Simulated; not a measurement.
Reactions of `CC1[CH2][AlH][SiH2]1`.

Program: an electronic-structure code. Geometries: PBE0-D4/def2-TZVP. ΔE: electronic, gas phase. CCSD(T)/CBS adds triple-zeta CCSD(T) − MP2 to the extrapolated MP2 energy (def2 sets, frozen cores). This one scheme is used for every species, atoms too. No spin–orbit coupling; open shells (•) take unrestricted orbitals. Spin–orbit coupling would lower the free atoms: a little for Al, C, Si. One conformer a species, not always the lowest.

(1) Order these by ΔE at CCSD(T)/CBS, lowest first. (Estimate.)
A. `CC1[CH2][AlH][SiH2]1` + H₂ → `[CH2]1C[SiH2][AlH]1` + CH₄
B. `CC1[CH2][AlH][SiH2]1` → `C[Si]1([AlH2])CC1`
C. `CC1[CH2][AlH][SiH2]1` + `NC(O)(F)F` → `COC(N)(F)F` + `[CH2]1C[SiH2][AlH]1`
D. `CC1[CH2][AlH][SiH2]1` → `[CH2]1C[SiH2][AlH]1` + `[CH2]` (triplet)
E. `CC1[CH2][AlH][SiH2]1` → Al• + 3 C• + 9 H• + Si•
F. `CC1[CH2][AlH][SiH2]1` + `C=C(O)C=N` → `C=C(C=N)OC` + `[CH2]1C[SiH2][AlH]1`

Largest T1 diagnostic: 0.018, for Al•.

## Answers

(1) A (-0.70 eV), B (+0.06 eV), C (+0.47 eV), F (+0.82 eV), D (+4.52 eV), E (+51.01 eV).

Wall-clock times of runs on species here: PBE0-D4/def2-TZVP vibrational analysis (8 runs), 0.15 s to 3.8 min each. They ran on 2 to 4 threads of various AMD EPYC and Arm Neoverse processors (where recorded). Some shared hosts; development build.
